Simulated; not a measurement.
Pa82+, configuration [He] 2s2 2p5 (the NIST ground configuration). Calculated with a radial shooting solver on a logarithmic mesh with Libxc functionals: scalar-relativistic Kohn-Sham, LB94 model potential, spin-polarised, spherical densities, finite nucleus; open shells are filled with parallel spins first (spin-orbit coupling, left out, can overturn this in heavy ions); Fermi nuclear charge, rms radius 5.6995 fm.

Normalised radial functions P(r) = r R(r), r in bohr:

```
   r/bohr * 1s down, o 2s up, + 2p up (the largest magnitude, 7.44, reaches the edge; | marks zero, & curves that meet)
0.0007295                             +  o     *
0.0009653                             +   o     *
 0.001277                             +    o       *
  0.00169                             +     o        *
 0.002236                             |+     o          *
 0.002958                             |+      o           *
 0.003914                             |+      o              *
 0.005179                             | +      o               *
 0.006853                             |  +    o                  *
 0.009067                             |   +  o                   *
    0.012                             |    o+                   *
  0.01587                             |o      +             *
    0.021                         o   |          +     *
  0.02779                    o        |           * +
  0.03677               o             |     *        +
  0.04865             o               |  *           +
  0.06437               o             |*          +
  0.08517                    o        *       +
   0.1127                        o    *   +
   0.1491                            o*+
   0.1973                             &
```

1s down: eigenvalue -122235 eV, 0 radial nodes, <r> = 0.0138 bohr, 90 % of the charge inside 0.0256 bohr. 2s up: eigenvalue -29481 eV, 1 radial node at r = 0.0170 bohr, <r> = 0.0573 bohr, 90 % of the charge inside 0.0892 bohr. 2p up: eigenvalue -26050 eV, 0 radial nodes, <r> = 0.0529 bohr, 90 % of the charge inside 0.0862 bohr.

Time and hardware: the calculation behind this took 0.08 s of wall time on one thread (processor not recorded).
